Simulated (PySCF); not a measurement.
Al(Cl)(OH)2(OH2) (AlClH4O3), SMILES O.[OH][Al]([OH])[Cl] (of its parts, which are bonded in the computed structure), neutral, multiplicity 1. Atoms are numbered in the order given.

```xyz
9

Al    -0.1921    -0.2306     0.0000
Cl     1.8872     0.2123     0.0000
O     -0.9046    -0.7306     1.4885
H     -0.4693    -1.2547     2.1644
O     -0.9046    -0.7306    -1.4885
H     -0.4693    -1.2547    -2.1644
O     -1.3054     1.3852     0.0000
H     -1.8651     1.2526     0.7871
H     -1.8651     1.2526    -0.7871
```

Coordinates come from a B3LYP-D3(BJ)/def2-SVP optimisation. The structure was generated by enumeration; whether it is a known compound was not checked. One conformer was computed; it need not be the lowest.

Level of theory: PBE/def2-TZVP (PySCF).

```
Quantity                                                                                                        Value
---------------------------------------------------------------------------------------------  ----------------------
total energy                                                                                       -930.49148 hartree
point group                                                                                                        Cs
highest occupied level                                                                                       -6.68 eV
lowest empty level                                                                                           -1.14 eV
orbital gap                                                                                                   5.54 eV
dipole moment                                                                                                  2.85 D
quadrupole, principal values (traceless, Buckingham form, about the centre of nuclear charge)  -12.61, 2.64, 9.97 D·Å
mean static polarisability                                                                       49.5 bohr³ (7.33 Å³)
polarisability, principal values                                                               44.5, 48.3, 55.5 bohr³
```
